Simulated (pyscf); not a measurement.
A first-order saddle from PySCF, ωB97X-D3(BJ)/def2-SVP:

```xyz
13

B     -0.8213    -0.6829     1.2630
H      0.1494    -1.2112     1.7985
H     -1.0381    -1.3191     0.2556
H     -1.6946    -0.4991     2.0823
C     -0.6071     0.9315    -1.0428
C     -0.6116     0.9634     0.4650
C      0.4849     0.6298     1.2368
H     -0.3891     1.9400    -1.4332
H      0.1571     0.2383    -1.4239
H     -1.5839     0.6176    -1.4377
H     -1.3957     1.5650     0.9329
H      0.5695     0.9631     2.2731
H      1.4021     0.2636     0.7675
```

Surface: singlet, charge 0. Lowest wavenumbers (cm⁻¹): 134i, 196, 252, 344, 420.

Question: What reaction is this the transition state of?

Answer: H₂B–CH₂–CH₂–CH₃ ⇌ H₂B–CH(CH₃)–CH₃, a multi-bond step read from left to right: B–H, B–C, C–H broken and B–H, B–C, C–H formed. At CCSD(T)/def2-TZVPP + ΔMP2(QZVPP) it lies +21.3 kcal/mol from the left side and +20.3 kcal/mol from the right (each side as separated species at their lowest minima found). On the product side the descent ends in a point that may be a rotor saddle (no frequency run), 1.9 kcal/mol over the lowest minimum found and 19.3 kcal/mol under the saddle at ωB97X-D3(BJ)/def2-TZVP. This saddle turned up in a search for another step; its sides and bond changes are read from the two ends of the descent. H₂B–CH₂–CH₂–CH₃ lies 12.7 kcal/mol over its isomer H₃C–BH–CH₂–CH₃ (electronic energy, ωB97M-D3(BJ)/def2-TZVP). H₂B–CH(CH₃)–CH₃ lies 13.9 kcal/mol over its isomer H₃C–BH–CH₂–CH₃ (electronic energy, ωB97M-D3(BJ)/def2-TZVP). One saddle was located; it need not be the lowest between these sides. The CCSD(T) − MP2 part came from the unnamed code, without density fitting, on the same reference.
